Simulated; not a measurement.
Reactions of C2H7FGaNO, SMILES `C[N](C)[Ga]([OH])[F]`.

Computed with an electronic-structure code on PBE0-D4/def2-TZVP structures; ΔE is electronic, products minus reactants. CBS: MP2 limit from def2 TZ/QZ plus the TZ coupled-cluster correction, frozen cores. This one scheme is used for every species. Functionals use def2-TZVPP. No spin–orbit coupling; open shells (•) take unrestricted orbitals. For Br, Ga outer-core shells are correlated without core-valence functions, which leaves a few kJ/mol of doubt a bond. Scalar relativity is left out up to krypton. One conformer a species, not always the lowest.

```csv
reaction,MP2/CBS(def2) (kcal/mol),PBE-D4 (kcal/mol)
`C[N](C)[Ga]([OH])[F]` + H₂S → `C[N](C)[Ga]([OH])[SH]` + H–F,-2.5,-1.0
`C[N](C)[Ga]([OH])[F]` + HBr → `C[N](C)[Ga]([F])[Br]` + H₂O,-18.6,-17.5
`C[N](C)[Ga]([OH])[F]` + H₂ → `[OH][GaH][F]` + dimethylamine,7.4,3.4
`C[N](C)[Ga]([OH])[F]` + HCl → `C[N](C)[Ga]([OH])[Cl]` + H–F,-10.6,-8.7
`C[N](C)[Ga]([OH])[F]` → `[OH][Ga][F]`• + `C[N]C`•,91.4,73.0
`C[N](C)[Ga]([OH])[F]` → `[OH][GaH][F]` + `C=NC`,39.5,34.1
`C[N](C)[Ga]([OH])[F]` + H–F → `[OH][Ga]([F])[F]` + dimethylamine,-4.3,-7.5
`C[N](C)[Ga]([OH])[F]` + HCl → `[OH][Ga]([F])[Cl]` + dimethylamine,-14.4,-16.2
`C[N](C)[Ga]([OH])[F]` + NH₃ → `C[N](C)[Ga]([NH2])[OH]` + H–F,12.0,14.7
`C[N](C)[Ga]([OH])[F]` + H₂O → `[OH][Ga]([OH])[F]` + dimethylamine,-0.8,-2.7
```

Question: Give the CCSD(T)/CBS values in the same order. (Estimate.)

Answer: Computed: -1.4, -18.0, 5.4, -9.6, 84.4, 36.2, -5.2, -14.7, 12.6, -1.3 kcal/mol.

Largest T1 diagnostic: 0.018, for `[OH][Ga][F]`•.

Wall times of runs on species here (2 to 15 atoms): PBE0-D4/def2-TZVPP single point (20 runs), 0.05 to 6.5 s each on 2 to 4 threads, plus one NVIDIA H100 GPU for 5 of the runs; PBE0-D4/def2-TZVP vibrational analysis (16 runs), 0.15 s to 2 min each on 2 to 4 threads, plus one NVIDIA H100 GPU for one of the runs. They ran on AMD EPYC 7R13 or Arm Neoverse V1 (where recorded). Some hosts and some GPUs were shared with other jobs. The program was a development build.
